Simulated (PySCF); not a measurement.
**[NbO2(OH)2]-: 2 charge schemes on one density**

Compound: [NbO2(OH)2]- (charge -1 and singlet state).
Structure used (PBE0-D3(BJ)/def2-SVP), in Å, numbered top down from 1:
```
atom  x, y, z in Å
Nb1    0.214    0.098    0.420
O2     0.395    0.449    2.124
O3     1.764    0.063   -0.400
O4    -0.895    1.486   -0.460
H5    -0.565    1.773   -1.316
O6    -0.646   -1.671    0.172
H7    -0.267   -2.198   -0.538
```

Density: PBE0/pcSseg-1 (def2-TZVP on Nb) (PySCF); schemes: Mulliken and ESP-fitted. Isolated species at its PBE0-D3(BJ)/def2-SVP geometry, gas phase. Atoms past krypton carry effective core potentials; spin–orbit coupling is left out. The pcSseg-1 basis has no diffuse functions, a weakness for an anion.

Atoms with like bonding are taken together and averaged. At which atom do the 2 schemes differ most?

At Nb1: from +1.150 (Mulliken) to +1.518 e (ESP-fitted), 0.368 e apart.

Which atoms carry the highest charge in the Mulliken and ESP-fitted schemes?

All schemes agree: Mulliken Nb1 (+1.150); ESP-fitted Nb1 (+1.518).

Give the atomic charges in each scheme.

In e; atoms taken as equivalent share a row and are averaged (×n: the atom named and its like, n in all):

```tsv
atom	environment	Mulliken	ESP-fitted
Nb1	niobium bonded to 4 O	+1.150	+1.518
O2/O3	oxygen bonded to Nb	-0.634	-0.787
O4/O6	oxygen bonded to Nb and H	-0.672	-0.826
H5/H7	hydrogen on O4	+0.231	+0.354
```

Mean size of the charges over all atoms: ESP-fitted 0.779 e, Mulliken 0.603 e. Each set sums to the total charge, -1, to within 0.001 e. The Mulliken scheme counts on each atom the diagonal of the density matrix times the overlap matrix over that atom's basis functions. The ESP scheme fits charges at the nuclei, held to the total charge, to the electrostatic potential on points at 1.4 to 2.0 times the van der Waals radii.

Some averages cover members that differ in this geometry: O2/O3, ESP-fitted -0.815 to -0.758 e.

How many electrons does the ESP-fitted scheme count on O4?

Its own charge is -0.825 e, so Z − q = 8.825.

Sum the charges by element, for elements with more than one atom.

```csv
element,atoms,Mulliken,ESP-fitted
O,4,-2.612,-3.225
H,2,+0.461,+0.707
```

The run behind these numbers computed NMR shieldings as well. On an Arm Neoverse V1 with one thread, on a shared host, this took 7.8 s of wall time.
